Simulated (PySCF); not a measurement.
C5H7F, SMILES F/C=C\C1CC1.

Geometry: B3LYP-D3(BJ)/def2-SVP. The structure was generated by enumeration; whether it is a known compound was not checked. The values are those of a single conformer.

Two levels are set side by side: PBE/def2-TZVP (PySCF) and CAM-B3LYP/def2-TZVP (PySCF). Same geometry, gas phase. Differences are taken from unrounded values.

```
quantity                       PBE
---------------------------  -----
orbital gap (eV)              5.10
highest occupied level (eV)  -5.61
lowest empty level (eV)      -0.51
dipole moment (D)             1.30
mean polarisability (bohr³)   62.1
```

These are the PBE values. What does CAM-B3LYP give? (Estimate from the structure and the level; the computed values follow.)


```json
[
 {"quantity": "orbital gap (eV)", "CAM-B3LYP": "9.70", "PBE minus CAM-B3LYP": "-4.60"},
 {"quantity": "highest occupied level (eV)", "CAM-B3LYP": "-8.10", "PBE minus CAM-B3LYP": "2.49"},
 {"quantity": "lowest empty level (eV)", "CAM-B3LYP": "1.60", "PBE minus CAM-B3LYP": "-2.11"},
 {"quantity": "dipole moment (D)", "CAM-B3LYP": "1.48", "PBE minus CAM-B3LYP": "-0.18"},
 {"quantity": "mean polarisability (bohr³)", "CAM-B3LYP": "59.9", "PBE minus CAM-B3LYP": "2.2"}
]
```

PBE's occupied levels lie high since its potential decays too fast outside the molecule; exact exchange lowers them and widens the gap. PBE's more diffuse valence density responds more strongly to a field. Differences between two approximate levels are no errors against the true value.

Rough cost on one machine, each run with all the roots and properties that it gave: CAM-B3LYP against PBE within a factor of 2.
